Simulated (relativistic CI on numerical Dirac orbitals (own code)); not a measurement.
Radial Dirac CI calculation of Og7+: levels, rates and radial parameters.

Command:

```sh
python run_levels.py task.json out
```

Input:

```
atom Og  Z=118  charge=7  electrons=111
nucleus A=295  rms_radius_fm=6.1352
hamiltonian dirac-coulomb  breit=on  qed=on  c_scale=1
orbitals kli  potential=per-configuration
slater_scale 1
correlation none
mixing on
configurations
  [Rn] 5f14 6d10 7s
  [Rn] 5f14 6d9 7s2
  [Rn] 5f14 6d10 7p
  [Rn] 5f14 6d10 7d
  [Rn] 5f14 6d9 6f 7s
  [Rn] 5f14 6d8 7s 7p2
  [Rn] 5f14 6d8 7s2 7p
  [Rn] 5f14 6d9 7s 7p
  [Rn] 5f14 6d10 7f
  [Rn] 5f14 6d10 6f
  [Rn] 5f14 6d9 7p2
  [Rn] 5f14 6d10 7g
  [Rn] 5f14 6d10 8s
  [Rn] 5f14 6d8 6f2 7s
  [Rn] 5f14 6d8 6f 7s2
  [Rn] 5f14 6d9 6g 7s
  [Rn] 5f14 6d8 7s2 7d
  [Rn] 5f14 6d8 7s 7d2
  [Rn] 5f14 6d10 8p
  [Rn] 5f14 6d9 6f 7p
  [Rn] 5f14 6d9 7s 7d
  [Rn] 5f14 6d9 7s 8s
  [Rn] 5f14 5g 6d10
  [Rn] 5f14 6d9 7p 7d
  [Rn] 5f14 5g 6d8 7s2
  [Rn] 5f14 6d8 7s2 7f
  [Rn] 5f14 6d8 6f 7s 7p
  [Rn] 5f14 6d10 9s
  [Rn] 5f14 6d9 7s 8p
  [Rn] 5f14 6d10 6g
  [Rn] 5f14 6d8 7s 7p 7d
  [Rn] 5f14 6d10 9p
  [Rn] 5f14 5g 6d9 7s
  [Rn] 5f14 5g 6d9 7p
  [Rn] 5f14 6d9 6f 7d
  [Rn] 5f14 6d9 7s 7f
  [Rn] 5f14 6d10 10s
  [Rn] 5f14 6d9 6g 7p
  [Rn] 5f14 5g 6d8 7s 7p
  [Rn] 5f14 6d9 7s 9p
end
```

Hardware: one thread of Neoverse-V1, on a shared host. Rates were computed among at most 60 levels.

(1) How large is the problem, and how long does it take?

## Answers

(1) 5641 determinants at the lowest M give 5641 levels; 369 SCF iterations in all; about 10 s of CPU and 0.24 GiB at the peak.
